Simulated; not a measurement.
A run on CH$_{7}$BOSi (`BOC[SiH3]`) with other settings.

```yaml
crystal:
  periodic: [false, false, false]
  atoms:
    - {symbol: B, position_ang: [-0.244710, 1.880153, 0.867526]}
    - {symbol: O, position_ang: [0.490345, 1.073585, 0.089289]}
    - {symbol: C, position_ang: [0.601148, -0.324629, 0.334278]}
    - {symbol: Si, position_ang: [-0.210809, -1.303870, -1.067747]}
    - {symbol: H, position_ang: [-0.283711, 3.035553, 0.560879]}
    - {symbol: H, position_ang: [-0.824690, 1.434380, 1.822939]}
    - {symbol: H, position_ang: [1.665156, -0.572758, 0.395733]}
    - {symbol: H, position_ang: [0.144115, -0.583737, 1.296758]}
    - {symbol: H, position_ang: [-1.656550, -0.966916, -1.130546]}
    - {symbol: H, position_ang: [0.432874, -0.973665, -2.363861]}
    - {symbol: H, position_ang: [-0.047865, -2.755096, -0.784547]}
basis:
  gaussian: {orbitals: aug-cc-pVTZ, final_grid: {core_spheres: 5, valence_spheres: 4, degree: 11}, point_charges: [{charge: 2.00, position_ang: [5.049, 0.729, 0.618]}]}
magnetization: {spin_polarized: true, initial_magnetization: 2}
hamiltonian: {xc: {name: PBE-QIDH}}
output: {forces: true}
```

```sh
$ dft run in.yaml --threads 2 --pin off --events-out ev --progress --plain --max-ram 4352MiB
```

Output, abridged:

```
Functional definition: PBE-QIDH
1962 factors; integrals over basis functions are off by at most 1.3e-3 eV
mean field evaluation 1: about -11729.9682 eV, gradient 3.0e1 eV
mean field evaluation 2: about -11730.4787 eV, gradient 3.0e1 eV
mean field evaluation 4: about -11735.2050 eV, gradient 6.9e0 eV
mean field evaluation 8: about -11735.6382 eV, gradient 2.0e0 eV
mean field evaluation 16: about -11736.6455 eV, gradient 2.9e-1 eV
mean field evaluation 32: about -11736.3949 eV, gradient 1.3e0 eV
a density is far from that of the atoms, so the factors are made again for it
2131 factors; integrals over basis functions are off by at most 1.3e-3 eV
mean field evaluation 64: about -11736.6581 eV, gradient 3.0e-6 eV
mean field -11736.65806174 eV, -431.3142283765 hartree, gradient 3.3e-6 eV, S^2 2.012036; 7 other end points of the search recorded, 0 dependent functions left out
8 core orbitals not correlated: weight in the atoms' cores, before any rotation towards them, 1.000 or more for the frozen orbitals, at most 0.000 for the correlated occupied ones
reference -11736.65809296 eV, -431.3142295236 hartree; 13, 11 occupied and 328, 330 virtual orbitals, 2131 factors
second order -19.34259081 eV of doubles, -0.00000000 eV of singles
Total energy: -11743.10562323 eV, -431.5511718907 hartree
Atom 0 at    -0.244710     1.880153     0.867526 Å, force    -2.514846     2.073910     2.029123 eV/Å
Atom 1 at     0.490345     1.073585     0.089289 Å, force     2.408279    -4.924743    -1.774764 eV/Å
Atom 2 at     0.601148    -0.324629     0.334278 Å, force     2.883781     4.601874     3.776830 eV/Å
Atom 3 at    -0.210809    -1.303870    -1.067747 Å, force    -1.232502    -1.726943    -2.906775 eV/Å
Atom 4 at    -0.283711     3.035553     0.560879 Å, force     0.158553    -0.481982     0.057292 eV/Å
Atom 5 at    -0.824690     1.434380     1.822939 Å, force     0.325949     0.033871    -0.352678 eV/Å
Atom 6 at     1.665156    -0.572758     0.395733 Å, force     0.946704     1.191838    -1.839503 eV/Å
Atom 7 at     0.144115    -0.583737     1.296758 Å, force    -0.646695    -0.264278    -0.328218 eV/Å
Atom 8 at    -1.656550    -0.966916    -1.130546 Å, force     0.274914     0.110210     0.442314 eV/Å
Atom 9 at     0.432874    -0.973665    -2.363861 Å, force     0.165772     0.233574     0.372228 eV/Å
Atom 10 at    -0.047865    -2.755096    -0.784547 Å, force     0.286191     0.399317     0.596228 eV/Å
Dipole moment:    -4.029763    -0.616219    -0.702992 e Å
```

Run time 3.6 min (2 threads of an Arm Neoverse V1 on a shared host); peak host memory 2 GiB.
